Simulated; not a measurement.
Reactions of `CCCCCCC`.

Gas-phase electronic energies from the program, PBE0-D4/def2-TZVP geometries. CBS: MP2 limit from def2 TZ/QZ plus the TZ coupled-cluster correction, frozen cores. def2 core potentials past Kr. For Hf outer-core shells are correlated without core-valence functions, which leaves a few kJ/mol of doubt a bond. One conformer a species, not always the lowest.

(1) Order these by ΔE at CCSD(T)/CBS, lowest first. (Estimate.)
A. `CCCCCCC` + `CC[NH][AlH2]` → `CC[N](C)[AlH2]` + `CCCCCC`
B. `CCCCCCC` + `c1ccccc1` → `CCCCc1ccccc1` + `CCC`
C. `CCCCCCC` + `C[N](C)[Hf]([OH])([Cl])[N](C)C` → `C[O][Hf]([Cl])([N](C)C)[N](C)C` + `CCCCCC`

Largest T1 diagnostic: 0.014, for `C[O][Hf]([Cl])([N](C)C)[N](C)C`.

Results:

(1) B (-10.2 kJ/mol), A (+37.9 kJ/mol), C (+52.3 kJ/mol).

Wall-clock times of runs on species here: PBE0-D4/def2-TZVP vibrational analysis (3 runs), 1.7 to 3.7 min each. They ran on 2 to 4 threads of Arm Neoverse V1 (where recorded). Some shared hosts; development build.
